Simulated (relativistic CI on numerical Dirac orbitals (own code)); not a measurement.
## Forbidden lines of Fm77+

Method of calculation: Dirac-Coulomb-Breit CI, separate exchange-only KLI orbitals for each configuration, a model potential for QED, unscaled Slater integrals (own radial code, finite nucleus).

CI space (outside the closed core [Ne]): 3s²3p⁶3d⁵, 3s²3p⁵3d⁶, 3s²3p⁴3d⁷, 3s3p⁶3d⁶, 3p⁶3d⁷, 3s3p⁵3d⁷, 3s²3p⁶3d⁴4s, 3s²3p⁶3d⁴4p, 3s²3p⁴3d⁶4s, 3s²3p⁵3d⁵4s, 3s²3p⁶3d⁴4f, 3s²3p⁶3d³4s², 3s3p⁶3d⁵4s. Levels of other configurations are missing.

```tsv
λ vac (nm)	Lower	Upper	Type	A (s⁻¹)	E lower (eV)	E upper (eV)
3.9113	3s²3p⁶3d⁵ ⁴G7/2 [4]	3s²3p⁶3d⁵ ⁴F5/2 [22]	M1	8.23e+07	290.611	607.598
3.9242	3s²3p⁶3d⁵ ⁶S5/2 [2]	3s²3p⁶3d⁵ ⁴P3/2 [17]	M1	1.12e+08	275.521	591.466
3.9356	3s²3p⁶3d⁵ ²G9/2 [6]	3s²3p⁶3d⁵ ²G7/2 [23]	M1	5.93e+07	300.949	615.978
3.9672	3s²3p⁶3d⁵ ⁴D3/2 [5]	3s²3p⁶3d⁵ ⁴F5/2 [22]	M1	4.95e+07	295.072	607.598
4.0214	3s²3p⁶3d⁵ ²H11/2 [3]	3s²3p⁶3d⁵ ²H9/2 [19]	M1	5.70e+07	290.365	598.679
4.0246	3s²3p⁶3d⁵ ⁴G7/2 [4]	3s²3p⁶3d⁵ ²H9/2 [19]	M1	3.74e+07	290.611	598.679
4.1036	3s²3p⁶3d⁵ ⁶S5/2 [2]	3s²3p⁶3d⁵ ⁴D7/2 [13]	M1	7.93e+07	275.521	577.654
4.1055	3s²3p⁶3d⁵ ²F7/2 [8]	3s²3p⁶3d⁵ ²G7/2 [23]	M1	6.43e+07	313.985	615.978
4.1139	3s²3p⁶3d⁵ ⁴G7/2 [4]	3s²3p⁶3d⁵ ²F5/2 [18]	M1	1.01e+08	290.611	591.991
4.1153	3s²3p⁶3d⁵ ²G9/2 [6]	3s²3p⁶3d⁵ ²G7/2 [20]	M1	5.69e+07	300.949	602.223
4.1614	3s²3p⁶3d⁵ ²D5/2 [7]	3s²3p⁶3d⁵ ²D3/2 [21]	M1	8.43e+07	308.111	606.052
4.1643	3s²3p⁶3d⁵ ²G9/2 [6]	3s²3p⁶3d⁵ ²H9/2 [19]	M1	1.68e+08	300.949	598.679
4.1831	3s²3p⁶3d⁵ ⁴D3/2 [5]	3s²3p⁶3d⁵ ⁴P3/2 [17]	M1	2.42e+08	295.072	591.466
4.1953	3s²3p⁶3d⁵ ⁴D3/2 [5]	3s²3p⁶3d⁵ ⁴D1/2 [16]	M1	2.70e+08	295.072	590.607
4.2018	3s²3p⁶3d⁵ ²D5/2 [1]	3s²3p⁶3d⁵ ⁴D3/2 [5]	M1	2.61e+08	0.000	295.072
4.2227	3s²3p⁶3d⁵ ²F7/2 [8]	3s²3p⁶3d⁵ ⁴F5/2 [22]	M1	1.15e+08	313.985	607.598
4.2576	3s²3p⁶3d⁵ ²H11/2 [3]	3s²3p⁶3d⁵ ²I13/2 [15]	M1	3.95e+07	290.365	581.572
4.2663	3s²3p⁶3d⁵ ²D5/2 [1]	3s²3p⁶3d⁵ ⁴G7/2 [4]	M1	1.24e+08	0.000	290.611
4.2850	3s²3p⁶3d⁵ ²H11/2 [3]	3s²3p⁶3d⁵ ⁴G9/2 [14]	M1	7.19e+07	290.365	579.710
4.2878	3s²3p⁶3d⁵ ⁶S5/2 [2]	3s²3p⁶3d⁵ ⁶S5/2 [11]	M1	4.85e+08	275.521	564.678
4.2886	3s²3p⁶3d⁵ ⁴G7/2 [4]	3s²3p⁶3d⁵ ⁴G9/2 [14]	M1	1.14e+08	290.611	579.710
4.3194	3s²3p⁶3d⁵ ⁴G7/2 [4]	3s²3p⁶3d⁵ ⁴D7/2 [13]	M1	1.13e+08	290.611	577.654
4.3411	3s²3p⁶3d⁵ ²H11/2 [3]	3s²3p⁶3d⁵ ⁴G11/2 [12]	M1	1.82e+08	290.365	575.969
4.3675	3s²3p⁶3d⁵ ²D5/2 [7]	3s²3p⁶3d⁵ ²F5/2 [18]	M1	1.00e+08	308.111	591.991
4.3756	3s²3p⁶3d⁵ ²D5/2 [7]	3s²3p⁶3d⁵ ⁴P3/2 [17]	M1	8.51e+07	308.111	591.466
4.4807	3s²3p⁶3d⁵ ²G9/2 [6]	3s²3p⁶3d⁵ ⁴D7/2 [13]	M1	7.05e+07	300.949	577.654
4.5000	3s²3p⁶3d⁵ ²D5/2 [1]	3s²3p⁶3d⁵ ⁶S5/2 [2]	M1	3.03e+08	0.000	275.521
4.5082	3s²3p⁶3d⁵ ²G9/2 [6]	3s²3p⁶3d⁵ ⁴G11/2 [12]	M1	3.02e+07	300.949	575.969
4.5998	3s²3p⁶3d⁵ ²D5/2 [7]	3s²3p⁶3d⁵ ⁴D7/2 [13]	M1	4.98e+07	308.111	577.654
4.7193	3s²3p⁶3d⁵ ²D3/2 [10]	3s²3p⁶3d⁵ ⁴F5/2 [22]	M1	7.86e+07	344.879	607.598
```

Terms are leading LS components. Brackets give the number of a level in order of energy, since labels repeat. The list gives strong lines, with weight on those to low levels, among the lowest 200 of 2800 levels, so that lines to higher ones, which can be the strongest, are missing. Levels whose partners in the same complex of configurations lie outside the list can be far off, and so can their lines. Rates are taken at the computed energies, electric ones in the length gauge.

At this charge energies of transitions that change n are usually good to better than 1 %, and those within a shell (Δn = 0) to a few per cent.

LS names give the leading component of a level, which can be under half, so a name can repeat, a term be missing and a line seem to break the LS rules.

Time and hardware: the run behind this took 0.97 s on one thread (processor not recorded).
